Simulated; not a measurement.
Basis sets compared for [TcS4]- (TcS₄⁻). Charge -1, multiplicity 1. Geometry PBE0-D4/def2-SVPD. The program on 2 threads of Arm Neoverse N1 on a shared host; times are rough, and most runs start from earlier orbitals.

Cartesian coordinates in Å:
```
Tc 0.000 0.000 0.000
S -1.264 -1.521 -0.768
S -0.239 1.767 -1.151
S 2.020 -0.642 -0.100
S -0.517 0.397 2.020
```

In the def2 sets Tc takes a core potential; there is no spin–orbit coupling. The restricted singlet is unstable towards broken spin symmetry in Hartree–Fock (as tested in another run); at PBE-D4/def2-SVPD, PBE-D4/def2-TZVPD, PBE0-D4/def2-SVPD, PBE0-D4/def2-TZVPD and others this wasn't settled.

| level | functions | energy (Eh) | HOMO (eV) | LUMO (eV) | wall time |
| --- | --- | --- | --- | --- | --- |
| PBE-D4/def2-SVPD | 142 | -1672.7426 | -1.65 | 0.07 | 6 s |
| PBE-D4/def2-TZVPD (with forces) | 224 | -1673.3032 | -1.59 | 0.14 | 12 s |
| PBE0-D4/def2-SVPD | 142 | -1672.7704 | -2.61 | 0.55 | 8.5 s |
| PBE0-D4/def2-TZVPD | 224 | -1673.3274 | -2.55 | 0.63 | 18 s |

Task: Estimate the rows for PBE0-D4/def2-QZVPPD.

Result: 
| level | functions | energy (Eh) | HOMO (eV) | LUMO (eV) | wall time |
| --- | --- | --- | --- | --- | --- |
| PBE0-D4/def2-QZVPPD | 404 | -1673.3829 | -2.55 | 0.66 | 48 s |
